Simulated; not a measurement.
Geometry (Å), basis def2-TZVPD:
```xyz
13

C      2.32040     0.55243    -0.09611
Si     0.92912    -0.66068    -0.36159
B     -0.87310     0.19191     0.06407
O     -1.46054     1.36076    -0.11678
O     -1.88408    -0.68280     0.76501
H      2.35865     0.90118     0.93641
H      3.27138     0.06800    -0.32408
H      2.22456     1.41748    -0.75438
H      0.98528    -1.84110     0.53658
H      0.79435    -1.12260    -1.76075
H     -0.97773     2.06848    -0.56080
H     -1.68893    -1.58527     1.06592
H     -2.77525    -0.35445     0.99382
```

Output of a run of the program:

```
Functional definition: r2SCAN
integrals: 0.22 GiB planned
1390 factors; their error is unknown
0.44 GiB of the device are held for the grids
1.55 GiB of device memory are held for the factors and their scratch space
mean field: 1.41 GiB planned
mean field evaluation 1: about -13787.4836 eV, gradient 1.1e2 eV
mean field evaluation 2: about -13748.4329 eV, gradient 1.7e2 eV
mean field evaluation 4: about -13808.7240 eV, gradient 1.4e1 eV
mean field evaluation 8: about -13809.0901 eV, gradient 8.7e-2 eV
mean field evaluation 16: about -13809.0644 eV, gradient 2.7e-4 eV
mean field -13809.06437569 eV, -507.4737556867 hartree, gradient 3.2e-5 eV, S^2 0.000000; 0 other end points of the search recorded, 0 dependent functions left out
the calculation of the forces begins
reference -13809.06439507 eV, -507.4737563989 hartree; 24, 24 occupied and 245, 245 virtual orbitals, 1390 factors
Total energy: -13809.06439507 eV, -507.4737563989 hartree
Atom 0 at     2.320404     0.552431    -0.096108 Å, force    -0.070768    -0.052664    -0.009645 eV/Å
Atom 1 at     0.929122    -0.660682    -0.361593 Å, force     0.018023     0.163575     0.071837 eV/Å
Atom 2 at    -0.873099     0.191914     0.064073 Å, force     0.122930    -0.107154    -0.019477 eV/Å
Atom 3 at    -1.460540     1.360761    -0.116781 Å, force    -0.127591     0.073231     0.026558 eV/Å
Atom 4 at    -1.884077    -0.682803     0.765014 Å, force     0.003003     0.035902    -0.021315 eV/Å
Atom 5 at     2.358651     0.901184     0.936414 Å, force     0.000959     0.008488     0.028185 eV/Å
Atom 6 at     3.271377     0.068004    -0.324076 Å, force     0.026254    -0.020129    -0.010638 eV/Å
Atom 7 at     2.224557     1.417477    -0.754375 Å, force    -0.000065     0.024524    -0.020357 eV/Å
Atom 8 at     0.985282    -1.841102     0.536585 Å, force     0.001414    -0.075233     0.044600 eV/Å
Atom 9 at     0.794351    -1.122605    -1.760753 Å, force    -0.013905    -0.033703    -0.082722 eV/Å
Atom 10 at    -0.977728     2.068476    -0.560805 Å, force     0.034517    -0.020401    -0.007779 eV/Å
Atom 11 at    -1.688934    -1.585265     1.065916 Å, force    -0.003580     0.018241    -0.003921 eV/Å
Atom 12 at    -2.775254    -0.354453     0.993823 Å, force     0.008809    -0.014677     0.004674 eV/Å
Dipole moment:    -0.927733    -0.155114     0.398544 e Å
```

Task: Write an input that produces this run.

Result: One answer among several that fit: 
Input:
```yaml
crystal:
  periodic: [false, false, false]
  atoms:
    - {symbol: C, position_ang: [2.32040398, 0.55243090, -0.09610786]}
    - {symbol: Si, position_ang: [0.92912158, -0.66068161, -0.36159340]}
    - {symbol: B, position_ang: [-0.87309909, 0.19191444, 0.06407280]}
    - {symbol: O, position_ang: [-1.46053990, 1.36076149, -0.11678109]}
    - {symbol: O, position_ang: [-1.88407656, -0.68280278, 0.76501382]}
    - {symbol: H, position_ang: [2.35865102, 0.90118409, 0.93641436]}
    - {symbol: H, position_ang: [3.27137668, 0.06800382, -0.32407591]}
    - {symbol: H, position_ang: [2.22455680, 1.41747653, -0.75437511]}
    - {symbol: H, position_ang: [0.98528207, -1.84110198, 0.53658454]}
    - {symbol: H, position_ang: [0.79435057, -1.12260487, -1.76075323]}
    - {symbol: H, position_ang: [-0.97772790, 2.06847611, -0.56080467]}
    - {symbol: H, position_ang: [-1.68893422, -1.58526544, 1.06591607]}
    - {symbol: H, position_ang: [-2.77525404, -0.35445295, 0.99382285]}
basis:
  gaussian:
    orbitals: def2-TZVPD
hamiltonian:
  xc: {name: r2SCAN}
total_charge: 1
output: {forces: true}
```
